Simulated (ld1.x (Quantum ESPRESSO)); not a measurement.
**Building the TM potential for Ac (Z = 89) (PBEsol, scalar-relativistic).**

- Element: Ac (Z = 89)
- Generator: ld1.x (Quantum ESPRESSO) 7.5
- Type: norm-conserving Troullier–Martins (Kleinman–Bylander form)
- Functional: PBEsol
- Relativity: scalar-relativistic
- Frozen core: [Rn]
- Valence charge: 3
- Reference configuration: 5f0 6d1 7s1.75 7p0.25
- Partial waves: 7s (bound): rc 3.40 bohr; 7p (bound): rc 4.05 bohr; 6d (bound): rc 3.55 bohr; 5f (bound, empty): rc 1.85 bohr
- Local potential: all-electron potential smoothed inside 3.15 bohr (lloc = -1)
- Core correction: a·sin(br)/r model core inside 1.60 bohr

All-electron outer shells of the reference configuration (PBEsol, scalar-relativistic, ld1.x):

```csv
shell,level (eV),outermost node (bohr),outermost maximum (bohr)
6s,-40.99,0.83,1.45
6p,-20.47,0.95,1.75
7s,-4.18,1.90,3.71
6d,-2.52,1.17,2.65
7p,-1.33,2.40,5.20
5f,-0.31,0.47,1.27
```

Problem. Does the generator finish with these settings?

Solution. Yes, a potential is produced and its reference levels are reproduced.

Problem. Estimate the cutoffs (Ry, on a coarse ladder) from which the occupation-weighted sum of valence levels, in a spherical-Bessel basis at the reference potential, stays within 10 and 1 mRy of its value at 400 Ry.

Solution. 8 Ry and 10 Ry. The cutoffs count occupied waves only; the empty 5f level needs 70 Ry at the loose tolerance.

Problem. What does a ghost test show?

Solution. Ghost states, extra bound levels that the all-electron valence spectrum of the same l lacks: s at -23.1 eV, p at -4.6 eV. A true bound ghost makes a file unfit for plane-wave use.

Its largest configuration-test error is -66 meV (5f0 6d1 7s0 7p0). 2 of 7 tests not solved or not reliable. Not counted: 5f0 6d1 7s0 7p1 (solver errors, printed error -1.9 eV); 5f1 6d0 7s2 7p0 (all-electron atom not converged, printed error +1041 eV).

Cost: the calculation behind this took 4 s (wall time) on one thread (processor not recorded).
